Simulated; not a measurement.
The numbers below are computed, except where a source is named.
Species: Tl V. Configuration: [Kr] 4d10 4f14 5s1 5p6 5d9 5f1 (not the ground configuration).

Level of theory: scalar-relativistic Kohn-Sham, B86b exchange with PBE correlation, spin-polarised, spherical densities, finite nucleus; open shells are filled with parallel spins first (spin-orbit coupling, left out, can overturn this in heavy ions); Fermi nuclear charge, rms radius 5.4759 fm (a radial shooting solver on a logarithmic mesh with Libxc functionals).

Energy parts (hartree):
| part | energy |
|---|---|
| total | -20232.2277 |
| kinetic | 22773.2828 |
| electron-nucleus | -50283.3263 |
| Hartree | 7655.4009 |
| exchange-correlation | -377.5852 |

Orbitals (lengths in bohr, moments of r in powers of bohr; <r^-3> diverges for s and p1/2):
[
 {"orbital": "1s up", "occ.": "1", "eigenvalue (hartree)": "-3147.502", "<r^-3>": "-", "<1/r>": "99.39"},
 {"orbital": "1s down", "occ.": "1", "eigenvalue (hartree)": "-3147.494", "<r^-3>": "-", "<1/r>": "99.39"},
 {"orbital": "2s up", "occ.": "1", "eigenvalue (hartree)": "-562.2366", "<r^-3>": "-", "<1/r>": "23.33"},
 {"orbital": "2s down", "occ.": "1", "eigenvalue (hartree)": "-562.2275", "<r^-3>": "-", "<1/r>": "23.33"},
 {"orbital": "2p up", "occ.": "3", "eigenvalue (hartree)": "-484.0576", "<r^-3>": "28140", "<1/r>": "20.59"},
 {"orbital": "2p down", "occ.": "3", "eigenvalue (hartree)": "-484.0492", "<r^-3>": "28140", "<1/r>": "20.59"},
 {"orbital": "3s up", "occ.": "1", "eigenvalue (hartree)": "-135.8467", "<r^-3>": "-", "<1/r>": "8.651"},
 {"orbital": "3s down", "occ.": "1", "eigenvalue (hartree)": "-135.8394", "<r^-3>": "-", "<1/r>": "8.651"},
 {"orbital": "3p up", "occ.": "3", "eigenvalue (hartree)": "-113.3316", "<r^-3>": "6499", "<1/r>": "7.850"},
 {"orbital": "3p down", "occ.": "3", "eigenvalue (hartree)": "-113.3240", "<r^-3>": "6499", "<1/r>": "7.850"},
 {"orbital": "3d up", "occ.": "5", "eigenvalue (hartree)": "-89.95644", "<r^-3>": "795.4", "<1/r>": "7.374"},
 {"orbital": "3d down", "occ.": "5", "eigenvalue (hartree)": "-89.94786", "<r^-3>": "795.4", "<1/r>": "7.374"},
 {"orbital": "4s up", "occ.": "1", "eigenvalue (hartree)": "-31.99277", "<r^-3>": "-", "<1/r>": "3.720"},
 {"orbital": "4s down", "occ.": "1", "eigenvalue (hartree)": "-31.97941", "<r^-3>": "-", "<1/r>": "3.720"},
 {"orbital": "4p up", "occ.": "3", "eigenvalue (hartree)": "-24.60746", "<r^-3>": "1587", "<1/r>": "3.350"},
 {"orbital": "4p down", "occ.": "3", "eigenvalue (hartree)": "-24.59357", "<r^-3>": "1587", "<1/r>": "3.350"},
 {"orbital": "4d up", "occ.": "5", "eigenvalue (hartree)": "-15.93523", "<r^-3>": "171.2", "<1/r>": "3.009"},
 {"orbital": "4d down", "occ.": "5", "eigenvalue (hartree)": "-15.91845", "<r^-3>": "171.3", "<1/r>": "3.011"},
 {"orbital": "5s up", "occ.": "1", "eigenvalue (hartree)": "-6.88555", "<r^-3>": "-", "<1/r>": "1.566"},
 {"orbital": "5s down", "occ.": "0", "eigenvalue (hartree)": "-6.81612", "<r^-3>": "-", "<1/r>": "1.567"},
 {"orbital": "4f up", "occ.": "7", "eigenvalue (hartree)": "-6.33641", "<r^-3>": "34.27", "<1/r>": "2.610"},
 {"orbital": "4f down", "occ.": "7", "eigenvalue (hartree)": "-6.31467", "<r^-3>": "34.37", "<1/r>": "2.614"},
 {"orbital": "5p up", "occ.": "3", "eigenvalue (hartree)": "-4.82791", "<r^-3>": "298.6", "<1/r>": "1.349"},
 {"orbital": "5p down", "occ.": "3", "eigenvalue (hartree)": "-4.75810", "<r^-3>": "298.2", "<1/r>": "1.348"},
 {"orbital": "5d up", "occ.": "5", "eigenvalue (hartree)": "-2.47071", "<r^-3>": "22.31", "<1/r>": "1.039"},
 {"orbital": "5d down", "occ.": "4", "eigenvalue (hartree)": "-2.40717", "<r^-3>": "22.09", "<1/r>": "1.036"},
 {"orbital": "6s up", "occ.": "0", "eigenvalue (hartree)": "-1.87908", "<r^-3>": "-", "<1/r>": "0.6440"},
 {"orbital": "6s down", "occ.": "0", "eigenvalue (hartree)": "-1.82962", "<r^-3>": "-", "<1/r>": "0.6437"},
 {"orbital": "6p up", "occ.": "0", "eigenvalue (hartree)": "-1.40694", "<r^-3>": "48.19", "<1/r>": "0.5332"},
 {"orbital": "6p down", "occ.": "0", "eigenvalue (hartree)": "-1.35713", "<r^-3>": "48.47", "<1/r>": "0.5340"},
 {"orbital": "5f up", "occ.": "1", "eigenvalue (hartree)": "-0.78449", "<r^-3>": "0.8283", "<1/r>": "0.4673"}
]

The highest occupied level is 5f up at -21.347 eV. The configuration is held as typed, so some empty levels lie below it. Spin moment in Bohr magnetons: 3. The density falls to 0.001 e/bohr^3 at r = 3.78 bohr. The spin density at the nucleus is 2024 e/bohr^3 (1s 6, 2s 1, 3s 1, 4s 2, 5s 2015).

Run on one thread of a shared host, so times are rough (Intel(R) Xeon(R) Platinum 8488C): 0.33 s of CPU time, 0.35 s wall, 16 iterations on 2228 mesh points.
